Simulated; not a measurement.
Series TiMe3X: binding per atom (eV) at several levels, gas phase, relaxed structures. Core potentials for I in the def2 sets, no spin–orbit coupling. Binding counts from free atoms in the multiplicity of their measured ground term, without zero-point energy. Names give formal oxidation states. The structures are stationary points that may keep the symmetry of their start. Remarks come from the PBE and PBE0 runs and from stability tests at other levels; not every state was tested.

```csv
species,state,geometry,PBE0-D4/def2-SVP,PBE0-D4/def2-TZVP,remarks
TiIMe3 (C3H9ITi),singlet,PBE-D4/def2-SVP,3.71,3.68,–
TiHMe3 (C3H10Ti),singlet,PBE0-D4/def2-SVP,3.65,3.63,–
Ti(OPh)Me3 (C9H14OTi),singlet,r2SCAN-D4/def2-SVP,4.57,4.52,restricted SCF unstable in HF
```

(1) Estimate the column for PBE-D4/def2-SVP.

(1) TiIMe3 (C3H9ITi) 3.82; TiHMe3 (C3H10Ti) 3.75; Ti(OPh)Me3 (C9H14OTi) 4.69.

Run times: 19 timed runs behind this (inputs of 14 to 25 atoms) took 1.4 s to 3.1 min of wall time each (median 16 s), on 4 threads of various Arm Neoverse and Intel Xeon processors. The hosts were shared, and the program was a development build.
